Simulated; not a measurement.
Born–Oppenheimer molecular dynamics of BBrF2H2 (6 atoms, charge 0, multiplicity 1). It starts at the highest image of a converged band, a first-order saddle point between two minima.

The calculation used an electronic-structure code, RKS PBE/def2-SVP.

| Quantity | Value |
| --- | --- |
| ensemble | NVE (velocity Verlet) |
| time step | 0.5 fs |
| steps asked | 200 |
| starting velocities drawn for | 300 K |
| seed | 6475 |

Frames 1 fs apart, positions in Å, forces in eV/Å.

Velocities at 65 fs (Å/ps):

```
B -3.60 -14.52 1.55
F 1.99 -15.91 -4.65
F -0.64 -3.62 4.00
H 2.21 -28.20 6.66
Br 0.09 6.37 0.15
H 3.94 46.76 -23.18
```

```xyz
6
Properties=species:S:1:pos:R:3:forces:R:3 time_fs=65 energy_less_start_eV=-0.630 T=1519
B -0.024 -0.333 0.124 1.62 -0.29 0.35
F -0.015 -0.481 1.463 0.05 -0.12 -0.91
F 1.178 -0.198 -0.518 -1.42 -0.28 0.75
H -1.046 -0.458 -0.501 -0.13 0.17 -0.10
Br 0.068 2.499 0.604 0.26 1.10 0.45
H 0.762 3.323 1.612 -0.39 -0.58 -0.54
6
Properties=species:S:1:pos:R:3:forces:R:3 time_fs=66 energy_less_start_eV=-0.630 T=1519
B -0.027 -0.348 0.126 1.78 -0.29 0.20
F -0.013 -0.497 1.458 0.03 -0.11 -0.68
F 1.177 -0.202 -0.514 -1.47 -0.28 0.73
H -1.044 -0.486 -0.495 -0.22 0.18 -0.17
Br 0.068 2.505 0.604 0.31 1.14 0.51
H 0.764 3.366 1.586 -0.43 -0.65 -0.58
6
Properties=species:S:1:pos:R:3:forces:R:3 time_fs=67 energy_less_start_eV=-0.640 T=1538
B -0.028 -0.362 0.128 1.79 -0.30 -0.01
F -0.011 -0.512 1.453 0.01 -0.10 -0.42
F 1.175 -0.205 -0.509 -1.46 -0.27 0.68
H -1.045 -0.511 -0.491 -0.23 0.19 -0.20
Br 0.068 2.512 0.605 0.28 1.10 0.46
H 0.762 3.404 1.555 -0.40 -0.62 -0.53
6
Properties=species:S:1:pos:R:3:forces:R:3 time_fs=68 energy_less_start_eV=-0.658 T=1574
B -0.028 -0.378 0.130 1.66 -0.31 -0.26
F -0.009 -0.529 1.447 0.01 -0.10 -0.12
F 1.173 -0.209 -0.504 -1.39 -0.25 0.62
H -1.048 -0.535 -0.488 -0.16 0.21 -0.18
Br 0.068 2.518 0.605 0.19 0.95 0.32
H 0.756 3.436 1.519 -0.30 -0.50 -0.38
6
Properties=species:S:1:pos:R:3:forces:R:3 time_fs=69 energy_less_start_eV=-0.678 T=1612
B -0.026 -0.393 0.132 1.40 -0.31 -0.55
F -0.007 -0.545 1.442 0.00 -0.11 0.18
F 1.170 -0.213 -0.499 -1.26 -0.23 0.52
H -1.052 -0.557 -0.487 -0.03 0.23 -0.12
Br 0.068 2.525 0.605 0.04 0.72 0.11
H 0.747 3.463 1.479 -0.14 -0.29 -0.16
6
Properties=species:S:1:pos:R:3:forces:R:3 time_fs=70 energy_less_start_eV=-0.691 T=1637
B -0.023 -0.409 0.133 1.06 -0.32 -0.81
F -0.005 -0.561 1.436 0.00 -0.12 0.48
F 1.166 -0.218 -0.494 -1.07 -0.21 0.40
H -1.056 -0.576 -0.488 0.12 0.25 -0.04
Br 0.068 2.532 0.606 -0.16 0.41 -0.13
H 0.737 3.487 1.438 0.06 0.00 0.10
6
Properties=species:S:1:pos:R:3:forces:R:3 time_fs=71 energy_less_start_eV=-0.695 T=1645
B -0.019 -0.425 0.133 0.67 -0.32 -1.01
F -0.003 -0.577 1.431 -0.01 -0.14 0.76
F 1.162 -0.222 -0.488 -0.83 -0.18 0.25
H -1.059 -0.594 -0.488 0.25 0.25 0.02
Br 0.069 2.539 0.606 -0.34 0.10 -0.35
H 0.728 3.512 1.397 0.25 0.29 0.32
6
Properties=species:S:1:pos:R:3:forces:R:3 time_fs=72 energy_less_start_eV=-0.696 T=1647
B -0.014 -0.441 0.133 0.29 -0.32 -1.11
F -0.001 -0.593 1.426 -0.01 -0.17 1.00
F 1.157 -0.226 -0.482 -0.53 -0.14 0.07
H -1.060 -0.609 -0.489 0.34 0.25 0.05
Br 0.069 2.546 0.606 -0.46 -0.13 -0.47
H 0.720 3.539 1.360 0.37 0.50 0.46
6
Properties=species:S:1:pos:R:3:forces:R:3 time_fs=73 energy_less_start_eV=-0.700 T=1655
B -0.009 -0.458 0.131 -0.07 -0.30 -1.09
F 0.001 -0.610 1.422 -0.01 -0.19 1.17
F 1.152 -0.231 -0.476 -0.19 -0.08 -0.12
H -1.058 -0.621 -0.489 0.35 0.23 0.05
Br 0.069 2.553 0.607 -0.47 -0.20 -0.46
H 0.717 3.571 1.326 0.39 0.55 0.46
6
Properties=species:S:1:pos:R:3:forces:R:3 time_fs=74 energy_less_start_eV=-0.710 T=1673
B -0.005 -0.475 0.129 -0.39 -0.29 -0.95
F 0.003 -0.626 1.419 -0.02 -0.21 1.28
F 1.147 -0.235 -0.471 0.19 -0.02 -0.33
H -1.052 -0.631 -0.489 0.30 0.19 0.00
Br 0.069 2.560 0.607 -0.37 -0.09 -0.33
H 0.717 3.608 1.298 0.29 0.42 0.33
6
Properties=species:S:1:pos:R:3:forces:R:3 time_fs=75 energy_less_start_eV=-0.717 T=1687
B 0.000 -0.492 0.125 -0.65 -0.27 -0.71
F 0.005 -0.643 1.415 -0.03 -0.23 1.32
F 1.141 -0.240 -0.465 0.58 0.05 -0.55
H -1.043 -0.640 -0.488 0.18 0.14 -0.07
Br 0.069 2.567 0.607 -0.19 0.17 -0.13
H 0.719 3.648 1.272 0.11 0.14 0.14
6
Properties=species:S:1:pos:R:3:forces:R:3 time_fs=76 energy_less_start_eV=-0.715 T=1683
B 0.004 -0.509 0.122 -0.86 -0.25 -0.38
F 0.007 -0.659 1.413 -0.05 -0.25 1.30
F 1.137 -0.244 -0.460 0.96 0.12 -0.75
H -1.033 -0.647 -0.488 0.01 0.08 -0.17
Br 0.069 2.574 0.607 0.02 0.47 0.07
H 0.723 3.691 1.247 -0.08 -0.18 -0.07
```

Of the whole run (100 fs, mean temperature of the second half 1612 K): The conserved energy stayed within 0.05 meV per atom of its start (net change 0.0058 meV per atom), so the integration is sound. The kinetic energy rose, since the run started high on the potential surface and went downhill. It ends in pieces (BF2H + BrH), so much of that is their flight and rotation, not heat. A run of 0.1 ps of so small a system gives no equilibrium averages. The orbitals stay closed-shell, which can raise the energy where a bond breaks towards radicals; this wasn't checked here.

Time of the run: 3.4 min on 2 threads of Arm Neoverse V1, with other jobs on the host, peak memory 0.13 GiB.
